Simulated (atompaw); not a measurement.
# Cutoff test, rhenium, PAW (atompaw)

atompaw 4.2.0.5 input, output lines left out:

```
Re 75
GGA-PBE scalarrelativistic loggrid 2001 logderivrange -9 5 351
6 6 5 4 0 0
6 0 0
6 1 0
5 2 5
0 0 0
c
c
c
c
v
v
c
c
c
v
v
c
c
v
c
2
2.75 2.00 2.20 1.85
n
n
y
-0.75
n
custom polynom2 7 10 vanderbiltortho besselshape
3 0.5 ultrasoft
1.25
2.75
1.60
2.75
2.75
2.75
```

The pseudo-atom Hamiltonian at the reference potential is diagonalised in spherical Bessel functions j_l(qr) that vanish at 20 bohr, with q² up to the cutoff. All-electron valence levels (Ry): 5s -7.4873, 6s -1.4750, 5p -4.6787, 6p -0.9843, 5d -1.5741.

Problem. How do the lowest levels (Ry) of each channel move with the cutoff, and are there ghosts?

Solution.

```tsv
cutoff (Ry)	s #1	s #2	p #1	p #2	d #1	f #1	Σ f·Δε (mRy)
8	-7.0586	-1.4733	-3.0792	-0.9834	-1.5207	-0.3146	10721.6
15	-7.4738	-1.4748	-4.6289	-0.9841	-1.5673	-0.3165	359.7
25	-7.4842	-1.4749	-4.6780	-0.9842	-1.5717	-0.3167	22.4
40	-7.4870	-1.4750	-4.6783	-0.9842	-1.5736	-0.3167	5.5
55	-7.4871	-1.4750	-4.6784	-0.9842	-1.5739	-0.3167	3.3
80	-7.4873	-1.4750	-4.6785	-0.9842	-1.5740	-0.3167	1.8
110	-7.4873	-1.4750	-4.6785	-0.9842	-1.5740	-0.3167	1.3
160	-7.4873	-1.4750	-4.6786	-0.9842	-1.5741	-0.3167	0.5
400	-7.4873	-1.4750	-4.6787	-0.9842	-1.5741	-0.3167	0.0
```

Result: no extra level below or beside the all-electron valence levels (s, p, d, f tested); 10 mRy is reached at 35 Ry and 1 mRy at 120 Ry.

Run time: the atompaw run behind this took 10 s of wall time on one thread (processor not recorded).
